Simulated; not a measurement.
Problem. Coherent X-ray form factor from a spherical all-electron density. All-electron calculation, scalar-relativistic Kohn-Sham, SCAN, spin-polarised, spherical densities, finite nucleus; meta-GGA in the generalised Kohn-Sham scheme; Fermi nuclear charge, rms radius of each element as measured or else 0.836 A^(1/3) + 0.57 fm. Program: a radial shooting solver on a logarithmic mesh with Libxc functionals.

sin(theta)/lambda (1/angstrom)  f0 (electrons)
0.05                                    83.246
0.1                                     81.119
0.15                                    77.972
0.2                                     74.245
0.25                                    70.333
0.3                                     66.509
0.4                                     59.583
0.5                                     53.652
0.6                                     48.512
0.8                                     40.165
1                                       33.858
1.25                                    27.744
1.5                                     22.938
2                                       16.776

The species is in the configuration that NIST lists as its ground one. Which atom or ion scatters so?

Solution. The actinium ion Ac5+, [Hg] 6p4. Extrapolating in s^2 from the first two rows gives f0(0) = 84.0, near the electron count 84; among species with that count, the fall with angle is slower the higher Z, and the table is that of Z = 89; from so few rows the species is fixed only to a neighbour or two.

Time and hardware: the run behind this took 0.33 s of wall time on one thread (processor not recorded).
